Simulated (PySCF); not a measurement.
Problem. Write a Z-matrix for `COB(O)C#N` as optimised with PBE0-D3(BJ)/def2-SVP.

Solution. 
Z-matrix in Å and degrees, rows numbered from 1:
```
C 
O   1  1.4100
B   2  1.3389  1  122.79
O   3  1.3542  2  122.53  1     0.09
C   3  1.5644  2  117.46  1  -179.99
N   5  1.1585  3  176.97  2   179.84
H   1  1.0997  2  108.67  3  -127.87
H   1  1.1004  2  109.13  3   114.09
H   1  1.0997  2  111.99  3    -6.89
H   4  0.9617  3  113.98  2   179.58
```

Of the pairs four or more bonds apart, O4···H9 is among the closest relative to their van der Waals radii: 2.40 Å, 88 % of the sum of Bondi's values. The 6 heavy atoms lie in one plane (0.000 Å rms). B3 (three-coordinate boron) is planar (angles 122.5°, 120.0° and 117.5°, sum 360.0°, 0.00 Å off the plane of its three neighbours).

The calculation used PySCF, PBE0-D3(BJ)/def2-SVP geometry optimisation, gas phase.

Point group: near Cs, missed by 0.19 Å at most; the miss may be what the optimiser left on a soft mode. Not checked by PBE0-D3(BJ)/def2-SVP frequencies. One conformer, not necessarily the lowest (C1–O2–B3–O4 0°, O2–B3–O4–H 180°).

The PBE0-D3(BJ)/def2-SVP geometry optimisation behind this (10 atoms in its input) took 33 s of wall time on one thread of Arm Neoverse V2, with a peak memory of 0.48 GiB. The host was shared, so the time is rough.
